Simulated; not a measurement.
Exchange energies: the exact (Fock) value of the Kohn-Sham orbitals and density-functional approximations, as 100 (|E| - |E exact|)/|E exact|, negative where the magnitude is too small. Species: H 1s1; Gd3+ [Xe] 4f7; Rf3+ [Rn] 5f14 7s1. Method: non-relativistic Kohn-Sham, exchange-only PBE, spin-polarised, spherical densities, point nucleus; computed with a radial shooting solver on a logarithmic mesh with Libxc functionals. Every spin shell is full or empty, so the densities are truly spherical. Functionals are evaluated on that one density, not self-consistently.

\begin{tabular}{lrrr}
functional & H & Gd3+ & Rf3+ \\ \hline
exact (hartree) & -0.305509 & -235.729 & -527.239 \\
LDA & -13.98 & -4.21 & -3.35 \\
B88 & -0.37 & +0.15 & +0.07 \\
PBE & -1.54 & -0.28 & -0.31 \\
RPBE & +0.18 & -0.13 & -0.21 \\
G96 & 0.00 & +0.52 & +0.50 \\
SCAN & +0.28 & +0.18 & 0.00 \\
Tao-Mo & +0.39 & -0.73 & -0.81 \\
TASK & +0.28 & -1.97 & -1.62 \\
\end{tabular}

Time and hardware: 3 timed runs behind this took 0.1 to 0.53 s of wall time each, on one thread (processor not recorded).
